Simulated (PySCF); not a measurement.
Job file and geometry (Å, from GFN2-xTB) of an NMR shielding run on SMILES CO/C(=[CH]\[GeH3])CF, C4H9FGeO, GIAO PBE0/pcSseg-1 NMR shielding, non-relativistic, gas phase (PySCF 2.14.0, density-fitted response routines); density fitting, a coarse starting grid and PySCF grid level 2 are the driver's defaults:

```
$ OMP_NUM_THREADS=1 python probes_run.py task.json out

{"job": {"kind": "nmr", "xc": "PBE0", "basis": "pcSseg-1"}, "charge": 0, "multiplicity": 1}
C     -0.811242     1.922338     0.208164
O      0.039746     0.875991    -0.188390
C     -0.288808    -0.427005     0.077930
C      0.668063    -1.322082    -0.144609
Ge     2.350974    -0.597516    -0.758143
C     -1.681436    -0.739543     0.556955
F     -1.820509    -2.078373     0.795128
H     -0.315748     2.837071    -0.113163
H     -1.792589     1.859113    -0.271912
H     -0.938444     1.951990     1.294917
H      0.474014    -2.368863     0.006145
H      2.198619     0.099296    -2.067979
H      2.895042     0.386487     0.221957
H      3.359607    -1.688978    -0.928274
H     -1.912799    -0.227048     1.499758
H     -2.432090    -0.473935    -0.199896
```

**Question.** Write the output of this run.

**Answer.** 
```
coarse grid: 60864 points
cycle   1  E = -2408.8495077764  dE =  1.848e-01  |g| = 1.065e+00  |ddm| = 3.599e+00
cycle   2  E = -2408.7473966491  dE =  1.021e-01  |g| = 1.263e+00  |ddm| = 1.470e+00
cycle   3  E = -2408.9628852499  dE = -2.155e-01  |g| = 1.864e-01  |ddm| = 9.750e-01
cycle   4  E = -2408.9688096188  dE = -5.924e-03  |g| = 7.214e-02  |ddm| = 1.623e-01
cycle   5  E = -2408.9696069551  dE = -7.973e-04  |g| = 1.718e-02  |ddm| = 6.181e-02
cycle   6  E = -2408.9696643237  dE = -5.737e-05  |g| = 6.193e-03  |ddm| = 1.746e-02
cycle   7  E = -2408.9696715796  dE = -7.256e-06  |g| = 7.892e-04  |ddm| = 5.348e-03
final grid: 129032 points
cycle   8  E = -2408.9696424181  dE =  2.789e-08  |g| = 1.002e-03  |ddm| = 1.955e-03
cycle   9  E = -2408.9696422308  dE =  1.873e-07  |g| = 1.442e-03  |ddm| = 1.784e-03
cycle  10  E = -2408.9696426121  dE = -3.813e-07  |g| = 1.421e-04  |ddm| = 1.067e-03
cycle  11  E = -2408.9696426159  dE = -3.846e-09  |g| = 2.742e-05  |ddm| = 1.074e-04
cycle  12  E = -2408.9696426161  dE = -1.564e-10  |g| = 7.401e-06  |ddm| = 2.993e-05
converged SCF energy = -2408.9696426161

GIAO shielding tensors (ppm)
atom      isotropic    diamagn.    paramagn.     s11        s22        s33       span
  0 C      132.457     244.845    -112.388    104.746    109.135    183.490     78.745
  1 O      220.121     401.820    -181.699    114.963    263.738    281.662    166.699
  2 C       18.936     259.218    -240.282    -98.534     64.772     90.570    189.104
  3 C       92.139     258.792    -166.653     -6.712    108.697    174.432    181.144
  4 Ge    1596.531    2754.398   -1157.866   1537.471   1567.272   1684.850    147.380
  5 C      104.854     241.821    -136.967     78.347     82.492    153.722     75.375
  6 F      438.147     470.524     -32.377    417.597    423.964    472.879     55.282
  7 H       27.662      28.976      -1.315     23.312     25.943     33.731     10.418
  8 H       28.026      29.631      -1.605     23.904     26.163     34.010     10.107
  9 H       28.000      29.851      -1.851     24.488     25.495     34.018      9.530
 10 H       26.530      32.942      -6.412     22.799     26.800     29.993      7.194
 11 H       27.924      29.377      -1.453     21.042     23.452     39.278     18.236
 12 H       27.946      29.517      -1.571     21.022     23.697     39.120     18.098
 13 H       28.234      28.784      -0.550     21.496     22.844     40.361     18.865
 14 H       26.311      28.542      -2.231     21.334     27.382     30.217      8.883
 15 H       26.298      28.359      -2.061     21.508     27.487     29.898      8.390
```

Relativistic effects, spin–orbit coupling among them, are left out; they matter for Ge and for the light atoms bonded to it.

Size and cost of the density-fitted run: 188 basis functions, 2.3 min wall time (110 s CPU) on 1 thread of an Intel Xeon, shared host; peak memory 0.98 GiB.
